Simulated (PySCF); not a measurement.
Al(F)(NCO)(OH) (CHAlFNO2), SMILES O=C=[N][Al]([F])[OH].

Coordinates come from a B3LYP-D3(BJ)/def2-SVP optimisation. The structure was generated by enumeration; whether it is a known compound was not checked. One conformer was computed; it need not be the lowest.

Two levels are set side by side: PBE/def2-TZVP (PySCF) and PBE0/def2-TZVP (PySCF). Same geometry, gas phase. Differences are taken from unrounded values.

```csv
quantity,PBE
orbital gap (eV),5.73
highest occupied level (eV),-7.53
lowest empty level (eV),-1.80
dipole moment (D),2.10
mean polarisability (bohr³),44.8
```

Question: These are the PBE values. What does PBE0 give? (Estimate from the structure and the level; the computed values follow.)

Answer: 
```
quantity                      PBE0  PBE minus PBE0
---------------------------  -----  --------------
orbital gap (eV)              8.06           -2.33
highest occupied level (eV)  -8.99            1.47
lowest empty level (eV)      -0.94           -0.86
dipole moment (D)             2.15           -0.04
mean polarisability (bohr³)   42.0             2.8
```

Without exact exchange PBE keeps part of each electron's self-repulsion, which lifts occupied levels and narrows the gap. PBE's more diffuse valence density responds more strongly to a field. Differences between two approximate levels are no errors against the true value.

Rough cost on one machine, each run with all the roots and properties that it gave: PBE0 against PBE within a factor of 2.
